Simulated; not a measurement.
**Molecular dynamics of BFH$_{4}$N$_{2}$**

The input (input.yaml):

```yaml
crystal:
  periodic: [false, false, false]
  atoms:
    - { symbol: B, position_ang: [-0.005069, 0.04217, -0.106781] }
    - { symbol: F, position_ang: [-0.020588, 0.17145, 1.24091] }
    - { symbol: "N", position_ang: [1.247796, 0.114543, -0.759523] }
    - { symbol: H, position_ang: [1.377384, 0.028495, -1.757457] }
    - { symbol: H, position_ang: [2.102915, 0.257549, -0.239584] }
    - { symbol: "N", position_ang: [-1.24286, -0.15544, -0.762265] }
    - { symbol: H, position_ang: [-2.109916, -0.198407, -0.244219] }
    - { symbol: H, position_ang: [-1.349661, -0.26036, -1.761081] }
basis:
  gaussian: { orbitals: def2-SVP }
hamiltonian:
  xc: b3lyp
  dispersion: d4
md:
  timestep: 0.5
  n_steps: 150
  ensemble: nve_milne
  temperature: 700.0
  initial_velocities: maxwell_boltzmann
  seed: 476350
  masses: [{ species: H, mass: 2.014 }]
```

Launched with:

```bash
$ dft run input.yaml --threads 1 --pin off --max-ram 2048MiB --backend cpu --events-out ev --progress --plain --runs-dir out
```

It starts from a relaxed structure.

Output, in part (step lines, the closing report, with atoms numbered from 0):

```
md step     0: t =     0.00 fs  T =   700.0 K  F+E_penalty+E_count = -6437.86235432 eV  E_kin = 0.542892 eV  conserved = -6437.31946233 eV  (22 SCF iters)
[... lines left out ...]
Total energy: -6437.61457729 eV, -236.5779721436 hartree
Atom 0 at     0.005083     0.031137    -0.146747 Å, force    -0.306007    -0.136953     0.302609 eV/Å
Atom 1 at    -0.035705     0.158971     1.171950 Å, force     0.333486     0.321004     1.625800 eV/Å
Atom 2 at     1.264340     0.192366    -0.755154 Å, force     1.015278    -0.383585    -0.068609 eV/Å
Atom 3 at     1.483335    -0.264426    -1.646672 Å, force     0.048709     0.416662     0.455929 eV/Å
Atom 4 at     2.065090     0.256413    -0.088870 Å, force    -0.806157    -0.163727    -0.975296 eV/Å
Atom 5 at    -1.263699    -0.253670    -0.701861 Å, force     0.357905     0.233560    -1.633940 eV/Å
Atom 6 at    -2.049981     0.096297    -0.189513 Å, force    -0.470301     0.006846     0.577717 eV/Å
Atom 7 at    -1.359743     0.057851    -1.662746 Å, force    -0.172912    -0.293808    -0.284209 eV/Å
Dipole moment:     0.087213     0.058882    -0.399229 e Å
```

The steps, from the saved trajectory:

```json
{"time (fs)": "0", "T (K)": "700", "potential energy less start (eV)": "0.000", "conserved less start (meV/atom)": "0.00"}
{"time (fs)": "2.5", "T (K)": "579", "potential energy less start (eV)": "0.094", "conserved less start (meV/atom)": "0.00"}
{"time (fs)": "5", "T (K)": "502", "potential energy less start (eV)": "0.154", "conserved less start (meV/atom)": "0.00"}
{"time (fs)": "7.5", "T (K)": "371", "potential energy less start (eV)": "0.256", "conserved less start (meV/atom)": "0.00"}
{"time (fs)": "10", "T (K)": "312", "potential energy less start (eV)": "0.301", "conserved less start (meV/atom)": "0.00"}
{"time (fs)": "12.5", "T (K)": "396", "potential energy less start (eV)": "0.236", "conserved less start (meV/atom)": "0.00"}
{"time (fs)": "15", "T (K)": "327", "potential energy less start (eV)": "0.289", "conserved less start (meV/atom)": "0.00"}
{"time (fs)": "17.5", "T (K)": "329", "potential energy less start (eV)": "0.288", "conserved less start (meV/atom)": "0.00"}
{"time (fs)": "20", "T (K)": "270", "potential energy less start (eV)": "0.334", "conserved less start (meV/atom)": "0.00"}
{"time (fs)": "22.5", "T (K)": "234", "potential energy less start (eV)": "0.361", "conserved less start (meV/atom)": "0.00"}
{"time (fs)": "25", "T (K)": "317", "potential energy less start (eV)": "0.297", "conserved less start (meV/atom)": "0.00"}
{"time (fs)": "27.5", "T (K)": "268", "potential energy less start (eV)": "0.335", "conserved less start (meV/atom)": "0.00"}
{"time (fs)": "30", "T (K)": "275", "potential energy less start (eV)": "0.329", "conserved less start (meV/atom)": "0.00"}
{"time (fs)": "32.5", "T (K)": "201", "potential energy less start (eV)": "0.387", "conserved less start (meV/atom)": "0.00"}
{"time (fs)": "35", "T (K)": "135", "potential energy less start (eV)": "0.438", "conserved less start (meV/atom)": "0.00"}
{"time (fs)": "37.5", "T (K)": "264", "potential energy less start (eV)": "0.338", "conserved less start (meV/atom)": "0.00"}
{"time (fs)": "40", "T (K)": "340", "potential energy less start (eV)": "0.279", "conserved less start (meV/atom)": "0.00"}
{"time (fs)": "42.5", "T (K)": "499", "potential energy less start (eV)": "0.156", "conserved less start (meV/atom)": "-0.01"}
{"time (fs)": "45", "T (K)": "563", "potential energy less start (eV)": "0.107", "conserved less start (meV/atom)": "0.00"}
{"time (fs)": "47.5", "T (K)": "509", "potential energy less start (eV)": "0.148", "conserved less start (meV/atom)": "0.00"}
{"time (fs)": "50", "T (K)": "505", "potential energy less start (eV)": "0.152", "conserved less start (meV/atom)": "0.00"}
{"time (fs)": "52.5", "T (K)": "432", "potential energy less start (eV)": "0.208", "conserved less start (meV/atom)": "0.00"}
{"time (fs)": "55", "T (K)": "452", "potential energy less start (eV)": "0.192", "conserved less start (meV/atom)": "0.00"}
{"time (fs)": "57.5", "T (K)": "454", "potential energy less start (eV)": "0.190", "conserved less start (meV/atom)": "0.00"}
{"time (fs)": "60", "T (K)": "409", "potential energy less start (eV)": "0.225", "conserved less start (meV/atom)": "0.00"}
{"time (fs)": "62.5", "T (K)": "413", "potential energy less start (eV)": "0.222", "conserved less start (meV/atom)": "0.00"}
{"time (fs)": "65", "T (K)": "347", "potential energy less start (eV)": "0.274", "conserved less start (meV/atom)": "0.00"}
{"time (fs)": "67.5", "T (K)": "371", "potential energy less start (eV)": "0.255", "conserved less start (meV/atom)": "0.00"}
{"time (fs)": "70", "T (K)": "412", "potential energy less start (eV)": "0.223", "conserved less start (meV/atom)": "0.00"}
{"time (fs)": "72.5", "T (K)": "402", "potential energy less start (eV)": "0.231", "conserved less start (meV/atom)": "0.00"}
{"time (fs)": "75", "T (K)": "380", "potential energy less start (eV)": "0.248", "conserved less start (meV/atom)": "0.00"}
```

All steps were run. The conserved energy stayed within 0.013 meV per atom of its start (net change -0.004 meV per atom), so the integration is sound. A run of 0.075 ps of so small a system gives no equilibrium averages.

The same pairs are bonded in the first frame and the last. Pairs count as bonded within 1.25 times the sum of covalent radii (0.12 Å more for H–H).

Last frame:

```xyz
8
Properties=species:S:1:pos:R:3
B 0.005 0.031 -0.147
F -0.036 0.159 1.172
N 1.264 0.192 -0.755
H 1.483 -0.264 -1.647
H 2.065 0.256 -0.089
N -1.264 -0.254 -0.702
H -2.050 0.096 -0.190
H -1.360 0.058 -1.663
```

Time of the run: 5.2 min on 1 thread of Arm Neoverse V1 (shared host), peak memory 0.14 GiB.
